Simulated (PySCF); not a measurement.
**[Fe(NCH)6]2+: what the settings change**

[Fe(NCH)6]2+: Fe(II) (d6), charge +2. The structure is a PBE0-D3(BJ)/def2-SVP, IEF-PCM water geometry optimised for multiplicity 5; coordination octahedral, point group Cs, metal–donor distances 2.15 Å.

```
19

Fe    0.000    0.000    0.000
N     2.154    0.000   -0.002
C     3.302    0.003    0.017
H     4.389    0.007    0.038
N    -2.153    0.001    0.001
C    -3.301    0.016    0.002
H    -4.388    0.033    0.001
N    -0.001    2.153    0.001
C    -0.016    3.301    0.002
H    -0.033    4.388    0.001
N     0.000   -2.154   -0.002
C    -0.003   -3.302    0.017
H    -0.007   -4.389    0.038
N     0.001   -0.001    2.157
C     0.016   -0.016    3.305
H     0.033   -0.033    4.392
N     0.004   -0.004   -2.160
C    -0.001    0.001   -3.309
H    -0.005    0.005   -4.396
```

Method (PySCF 2.14, density fitting): CASSCF(6,5) with orbitals averaged over all microstates of the shell, strongly contracted NEVPT2 on the averaged canonical orbitals; basis x2c-TZVPall on the metal, x2c-SVPall elsewhere; spin-free X2C; IEF-PCM water; spin-orbit coupling by state interaction with the mean-field operator over all roots.

Base run: NEVPT2 ground state 5A' (from 5T2g), next 5A'' (from 5T2g) at 6, then 5A' (from 5T2g) at 16 cm⁻¹, 10Dq(CASSCF) 8630, B(CASSCF) 1130, ζ 404 cm⁻¹, μeff(300 K) 5.67 μB.

Question: What happens with orbitals averaged over the highest spin alone?

Answer: NEVPT2 ground state 5A' (from 5T2g), next 5A'' (from 5T2g) at 7, then 5A' (from 5T2g) at 17 cm⁻¹, 10Dq(CASSCF) 8668, B(CASSCF) 1151, ζ 411 cm⁻¹, μeff(300 K) 5.68 μB.

5A'' (from 5T2g) (6 cm⁻¹), 5A' (from 5T2g) (16 cm⁻¹) lie within 300 cm⁻¹ of 5A' (from 5T2g) at NEVPT2 level, inside the method's error: they are parts of one split term, whose order is undecided, and g values and low-temperature moments can hang on it. NEVPT2 lifts 5A' (from 5Eg) from 9239 to 11332 cm⁻¹; on the d shell alone it tends to overshoot states that fill the eg-type orbitals.

Of two timed runs behind this (inputs of 19 atoms), the shorter needed 48 s of wall time and the longer 55 s, on one thread of Arm Neoverse V2. The hosts were shared with other jobs.
